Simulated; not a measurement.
A set of 12 reactions (group exchange), with CCSD(T)/CBS values in kJ/mol:

| reaction | ΔE |
| --- | --- |
| `CB([SiH3])CCl` + `CC` → `CCB(C)[SiH3]` + `CCl` | 13.6 |
| `CC(=O)[SeH]` + `FC1C=N1` → `FC1([SeH])C=N1` + `CC=O` | 47.8 |
| `O=CB(F)[SiH3]` + `CSc1ccccc1` → `CSB(F)[SiH3]` + `O=Cc1ccccc1` | -139.8 |
| `FC[SiH2][ZnH]` + `CCCBr` → `FC[SiH2]Br` + `CC[CH2][ZnH]` | -92.7 |
| `FC(S)[SeH]` + `CC(F)F` → `CC(F)(F)[SeH]` + `FCS` | 1.8 |
| `FC(S)[SeH]` + `[CH3][InH][Cl]` → `[CH3][In]([Cl])[SeH]` + `FCS` | -172.7 |
| `B[SiH2][SiH2][SiH3]` + `[CH]1=[CH][GeH2]1` → `[SiH3][C]1=[CH][GeH2]1` + `B[SiH2][SiH3]` | -16.0 |
| `Cl[SiH2][SeH]` + `C#CN` → `NC#C[SeH]` + `[SiH3]Cl` | 99.2 |
| `O=C=[N][AlH][F]` + `CC(=O)Cl` → `O=C=[N][AlH][Cl]` + `CC(=O)F` | 7.7 |
| `[CH3][Ge]([NH2])([F])[F]` + CH₄ → `[CH3][Ge]([CH3])([F])[F]` + NH₃ | 25.9 |
| `NC[SiH2][AlH2]` + `BC` → `CBCN` + `[AlH2][SiH3]` | -24.2 |
| `P[SiH2][SeH]` + `C[O][GeH]([F])[F]` → `C[O][Ge]([F])([F])[SeH]` + `[SiH3]P` | 9.7 |

Isolated molecules relaxed with PBE0-D4/def2-TZVP; ΔE leaves out vibrations. CCSD(T)/CBS is the MP2 limit (def2-TZVPP, def2-QZVPP) plus CCSD(T) − MP2 in def2-TZVPP, frozen cores. This one scheme is used for every species. Functionals use def2-TZVPP. def2 core potentials past Kr. For Br, Ge, In, Se outer-core shells are correlated without core-valence functions, which leaves a few kJ/mol of doubt a bond. Scalar relativity is left out up to krypton. Each species was taken in one conformer, which may not be the lowest. Close contacts that the SMILES don't draw, and that count in the energies: Cl···B 2.32 Å in `CB([SiH3])CCl`.

**Question.** Give the mean, mean absolute and largest difference (level minus CCSD(T)/CBS, kJ/mol) for: PBE-D4, r2SCAN-D4, ωB97X-V, PBE, r2SCAN, PBE0, HF/def2-TZVPP, SCS-MP2/def2-TZVPP, CCSD(T)/def2-TZVPP, HF/def2-QZVPP, MP2/def2-QZVPP, SCS-MP2/def2-QZVPP, HF/CBS(def2), MP2/CBS(def2). (An estimate is asked.)

**Answer.** Computed: 
| level | mean | mean absolute | largest |
| --- | --- | --- | --- |
| PBE-D4 | 1.1 | 6.9 | -13.7 |
| r2SCAN-D4 | -1.1 | 5.5 | -13.9 |
| ωB97X-V | -1.4 | 4.6 | -12.0 |
| PBE | 0.4 | 7.0 | -15.6 |
| r2SCAN | -1.2 | 5.5 | -14.3 |
| PBE0 | -1.1 | 5.3 | -10.7 |
| HF/def2-TZVPP | -5.6 | 8.4 | -25.9 |
| SCS-MP2/def2-TZVPP | -1.2 | 3.7 | -11.7 |
| CCSD(T)/def2-TZVPP | -0.8 | 2.8 | -9.8 |
| HF/def2-QZVPP | -5.5 | 7.9 | -23.1 |
| MP2/def2-QZVPP | -0.7 | 3.5 | -10.9 |
| SCS-MP2/def2-QZVPP | -0.8 | 3.1 | -8.8 |
| HF/CBS(def2) | -5.5 | 7.9 | -22.7 |
| MP2/CBS(def2) | -0.4 | 3.7 | -11.9 |

The largest T1 diagnostic in the set is 0.016, for `O=C=[N][AlH][F]` (customary mark 0.02).

CCSD(T)/CBS is a level of theory with its own doubt, and the functionals carry their triple-zeta basis error, so these figures describe this set and don't rank the functionals.

Wall-clock times of runs on species here (4 to 16 atoms): PBE-D4/def2-TZVPP single point (46 runs), 0.3 to 12 s each on 2 to 4 threads, plus one NVIDIA H100 GPU for 3 of the runs; r2SCAN-D4/def2-TZVPP single point (46 runs), 0.6 to 12 s each on 2 to 4 threads, plus one NVIDIA H100 GPU for 3 of the runs; wB97X-V/def2-TZVPP single point (46 runs), 0.75 to 17 s each on 2 to 4 threads, plus one NVIDIA H100 GPU for 3 of the runs; MP2/def2-QZVPP single point (33 runs), 7 to 52 s each on 2 to 4 threads, plus one NVIDIA H100 GPU for 3 of the runs; PBE0-D4/def2-TZVP relaxation (46 runs), 0.85 s to 7.2 min each on 2 to 4 threads, plus one NVIDIA H100 GPU for 3 of the runs; PBE0-D4/def2-TZVP vibrational analysis (36 runs), 1.7 s to 4.3 min each on 2 to 4 threads. They ran on various AMD EPYC, Arm Neoverse and Intel Xeon processors (where recorded). Some hosts and some GPUs were shared with other jobs. The program was a development build.
